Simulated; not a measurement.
The same path of ClH3O2Si + H3P (11 atoms, charge 0, multiplicity 1) was run twice with different band settings. Lost on the way: Si1–H2, P8–H11. Made: Si1–P8, H2–H11.

Method: RKS CAM-B3LYP-D4/def2-SVP.

Relaxed end points:

```xyz
11
Properties=species:S:1:pos:R:3
Si -0.535 -0.769 -0.082
H -1.193 -1.990 0.409
O 1.057 -0.649 0.352
H 1.710 -1.102 -0.193
O -1.329 0.519 0.520
H -0.852 1.366 0.514
Cl -0.579 -0.832 -2.154
P 1.374 2.483 0.696
H 1.923 3.781 0.886
H 2.308 2.089 -0.298
H 2.067 1.881 1.777
```

```xyz
11
Properties=species:S:1:pos:R:3
Si 0.151 0.512 -0.514
H 0.885 -0.188 3.205
O 1.427 -0.367 -1.052
H 1.241 -1.124 -1.620
O -0.857 0.751 -1.795
H -1.782 0.963 -1.629
Cl -0.916 -0.541 0.929
P 0.841 2.411 0.440
H 1.760 1.735 1.291
H 1.804 2.660 -0.579
H 1.397 -0.038 3.752
```

Common settings: movable images 7; climbing image yes; spring 5.0 eV/Å²; optimiser quadratic models (default); start path through a guess of the saddle point; force threshold 0.05 eV/Å; end points relaxed.

| run | iteration limit |
| --- | --- |
| 1 | 60 |
| 2 | 3 |

(1) What does each run give, and how far can it be trusted?

Results:

(1) Run 1: converged after 27 iterations, highest image 3.063 eV above the first end. Neighbouring images differ by up to 2.9 eV, so the band resolves the path poorly. A vibrational analysis at the climbing image gives one clearly imaginary mode, 1301i cm⁻¹: a first-order saddle point.
Run 2: not converged after 3 iterations, highest image 5.345 eV above the first end. The band didn't meet its force threshold, so its energies are provisional: the largest band force was still 29.91 eV/Å, and over the last iterations the top moved between 5.34 and 63.60 eV.
The orbitals stay closed-shell, which can raise the energy where a bond breaks towards radicals; this wasn't checked here.

Run times: 5 timed runs behind this (1 unconverged or failed) lasted 19 s to 2.4 min of wall time each (median 33 s), on 4 threads of AMD EPYC 9R45 (Zen 5). For example: CAM-B3LYP-D4/def2-SVP relaxation (2 runs, 11 atoms), 30 to 33 s each; CAM-B3LYP-D4/def2-SVP vibrational analysis, 39 s; CAM-B3LYP-D4/def2-SVP path search (11 atoms), 2.4 min. Launch command: `dft run input.yaml --threads 4 --pin off --max-ram 5120MiB --backend cpu --events-out ev --progress --plain --runs-dir out`. Each time covers all that its run computed. The hosts were shared with other jobs. The program was a development build.
